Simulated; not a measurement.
Mulliken charges of CH$_{2}$FHfNO$_{3}$ (`O=C=[N][Hf]([OH])([OH])[F]`) from ωB97M-V/def2-TZVPP (PBE0-D4/def2-TZVP geometry).

```json
{"atom": "O1", "x (Å)": "-3.563", "y (Å)": "0.054", "z (Å)": "-1.256", "charge (e)": "-0.248"}
{"atom": "C2", "x (Å)": "-2.433", "y (Å)": "0.011", "z (Å)": "-0.970", "charge (e)": "0.298"}
{"atom": "N3", "x (Å)": "-1.271", "y (Å)": "-0.034", "z (Å)": "-0.677", "charge (e)": "-0.379"}
{"atom": "Hf4", "x (Å)": "0.699", "y (Å)": "-0.095", "z (Å)": "-0.112", "charge (e)": "1.160"}
{"atom": "O5", "x (Å)": "1.227", "y (Å)": "1.630", "z (Å)": "0.511", "charge (e)": "-0.409"}
{"atom": "O6", "x (Å)": "0.928", "y (Å)": "-1.434", "z (Å)": "1.227", "charge (e)": "-0.409"}
{"atom": "F7", "x (Å)": "1.767", "y (Å)": "-0.554", "z (Å)": "-1.631", "charge (e)": "-0.347"}
{"atom": "H8", "x (Å)": "1.539", "y (Å)": "2.421", "z (Å)": "0.937", "charge (e)": "0.167"}
{"atom": "H9", "x (Å)": "1.107", "y (Å)": "-1.999", "z (Å)": "1.971", "charge (e)": "0.167"}
```

Task: By hand: the dipole of these point charges (1 e Å = 4.8032 D).

Result: Σ q r = (0.398, 0.075, 0.490) e Å, of length 0.636 e Å = 3.05 D.

Task: How does the dipole of the full density compare? (Estimate.)

Result: the program gave: (0.493, 0.116, 0.703) e Å, 4.16 D; the point charges give 0.73 times that, at 4° from its direction.

Point charges leave out the atoms' own dipoles, such as those of lone pairs, and Mulliken's split depends on the basis, so the two needn't agree.

Wall-clock times of runs on this molecule (9 atoms): PBE0-D4/def2-TZVPP single point, 8 s on 2 threads; wB97M-V/def2-TZVPP single point, 28 s on 2 threads; PBE0-D4/def2-TZVP relaxation, 48 s on one NVIDIA H100 GPU, with 2 threads. The processor was AMD EPYC 7R13. The hosts and some GPUs were shared, and the program was a development build.
